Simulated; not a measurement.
All-electron atom: Ag35+ in [Ne] 3s2 (the NIST ground configuration).

Method: Dirac Kohn-Sham, PBE, spin-unpolarised, spherical densities, finite nucleus; Fermi nuclear charge, rms radius 4.5454 fm; computed with a radial shooting solver on a logarithmic mesh with Libxc functionals.

Energy parts (eV):
total: -117015.762
kinetic: 123473.157
electron-nucleus: -253225.779
Hartree: 15037.612
exchange-correlation: -2300.753

Orbitals (lengths in bohr, moments of r in powers of bohr; <r^-3> diverges for s and p1/2; r(max) is where P^2 peaks; r(90%) holds 90 % of the orbital's charge):
orbital,occ.,eigenvalue (eV),<r^-3>,r(90%),<r^4>,r(max)
1s1/2,2,-27387.25,-,0.0558,4.435e-06,0.02015
2s1/2,2,-5684.717,-,0.204,0.0007202,0.1131
2p1/2,2,-5448.671,-,0.183,0.0004619,0.08733
2p3/2,4,-5266.818,3621,0.189,0.0005282,0.09147
3s1/2,2,-2271.438,-,0.465,0.01993,0.3047
3p1/2,0,-2189.911,-,0.452,0.01750,0.2874
3p3/2,0,-2144.052,931.2,0.461,0.01905,0.2948
3d3/2,0,-2030.924,157.2,0.414,0.01196,0.2308
3d5/2,0,-2020.002,148.2,0.416,0.01227,0.2328
4s1/2,0,-1211.541,-,0.835,0.2158,0.6018
4f5/2,0,-1084.365,18.75,0.713,0.1074,0.4364
4f7/2,0,-1082.617,18.49,0.714,0.1083,0.4376

The highest occupied level is 3s1/2 at -2271.4 eV. The electron density at the nucleus is 1.468e+05 e/bohr^3. For comparison, the ionisation energy in NIST's Atomic Spectra Database is 2302 eV (semi-empirical). In exact Kohn-Sham theory the highest level is minus the ionisation energy, but local and semilocal functionals leave it too shallow, through self-interaction and a potential that decays too fast; potentials with the right tail come closer.

The run behind this needed 0.06 s on one thread of Intel Xeon Platinum 8488C. The host was shared, so the time is rough.
